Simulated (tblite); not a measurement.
Species: C6H9FS (charge +1 and doublet state).
SMILES with atom numbers: `[F:1]/[CH:2]=[CH:3]\[C@@H:4]1[CH2:5][CH2:6][S+:7][CH2:8]1` (hydrogens: H9 on C2; H10 on C3; H11 on C4; H12, H13 on C5; H14, H15 on C6; H16, H17 on C8)

Cartesian coordinates in Å at the GFN2-xTB level; atoms count from 1:
```
atom  x, y, z in Å
F1     1.748    0.722    1.155
C2     2.095    0.429   -0.108
C3     1.262   -0.159   -0.956
C4    -0.139   -0.632   -0.680
C5    -1.170    0.507   -0.582
C6    -1.154    1.063    0.832
S7    -0.681   -0.258    1.956
C8    -0.247   -1.405    0.641
H9     3.107    0.730   -0.332
H10    1.637   -0.334   -1.952
H11   -0.422   -1.297   -1.498
H12   -2.160    0.102   -0.803
H13   -0.961    1.292   -1.309
H14   -2.120    1.462    1.145
H15   -0.421    1.863    0.971
H16    0.669   -1.927    0.920
H17   -1.050   -2.145    0.589
```

Computed values, GFN2-xTB/tblite, gas phase, harmonic and unscaled. Errors from tens to a few hundred cm⁻¹ against measured bands are possible. One conformer, not necessarily the lowest. Open shells enter through the occupations alone, without spin polarisation, and single modes of such species can be off by tens of per cent.

Harmonic wavenumbers (cm⁻¹): 64.8, 108.9, 179.8, 186.9, 243.7, 322.3, 460.1, 507.2, 586.6, 698.7, 710.5, 749.3, 774.2, 810.1, 816.0, 856.2, 868.1, 935.3, 968.0, 1004.4, 1045.3, 1058.1, 1091.4, 1113.5, 1160.1, 1183.3, 1203.2, 1227.7, 1228.4, 1282.4, 1297.3, 1326.9, 1384.7, 1390.4, 1457.1, 1649.6, 2945.8, 2951.7, 2982.9, 2988.3, 2995.5, 2996.2, 3023.7, 3099.2, 3113.0.

A = 2423, B = 1697, C = 1410 MHz; mass 132.041 u (most abundant isotopes); point group C1, symmetry number 1; spin multiplicity 2.

Problem. What is the zero-point energy?

Solution. ½Σν̃ = 29523 cm⁻¹ = 353.18 kJ/mol.

Problem. Entropy at 500 K, 1 bar (ideal gas, RRHO, classical rotation)?

Solution. Translation 180.50, rotation 125.30, vibration 155.01, spin (R ln 2) 5.76: S = 466.6 J/(mol K).

Problem. And Cp and H(500 K) − H(0)?

Solution. Cp = 211.45 J/(mol K), of which vibrations give 178.19 (their classical limit is 45 R = 374.2); H(500 K) − H(0) = 59.20 kJ/mol without the zero-point energy, 42.57 from vibrations.

Problem. What must be added to the electronic energy to get the Gibbs energy at 500 K and 1 bar?

Solution. ZPE + [H(500 K) − H(0)] − T·S = 353.18 + 59.20 − 233.29 = 179.09 kJ/mol.

Problem. How do the functions run with temperature in this model?

Solution. 
```
 T (K)  S (J/(mol K))  Cp (J/(mol K))  H − H(0) (kJ/mol)  G − H(0) (kJ/mol)  ln q(vib)
    50          241.4            46.3               1.89             -10.18       0.22
   100          279.0            63.5               4.65             -23.25       0.93
298.15          377.6           135.3              23.78             -88.79       4.41
373.15          411.3           166.5              35.11            -118.38       5.85
   750          564.7           271.2             120.17            -303.32      13.55
  1000          648.2           308.6             192.97            -455.20      18.50
```

q(vib) and H(0) count from the zero-point level.

Problem. Blend soft modes into free rotors: weight 1/[1 + (100 cm⁻¹/ν̃)⁴] for the oscillator and the rest for a rotor with moment μB/(μ + B), μ = h/(8π²ν), B = 10⁻⁴⁴ kg m². What vibrational entropy results?

Solution. 147.44 J/(mol K) in place of 155.01, which changes −T·S at 500 K by +3.79 kJ/mol.

Problem. Which modes carry the vibrational entropy at 500 K?

Solution. 64.8 cm⁻¹: 22.29; 108.9 cm⁻¹: 18.00; 179.8 cm⁻¹: 13.89; 186.9 cm⁻¹: 13.57; 243.7 cm⁻¹: 11.43; 322.3 cm⁻¹: 9.23 J/(mol K); the other 39 give 66.60 together.

Hindered rotation and anharmonicity are outside this model. Other conformers, if any are populated, would add a mixing term that is left out. The structure is chiral; the term R ln 2 for an equal mix with its mirror image is left out.

Timing: the GFN2-xTB harmonic vibrations run behind this (17 atoms in its input) took 0.6 s (wall time) on one thread of Arm Neoverse V1. The host was shared, so the time is rough.
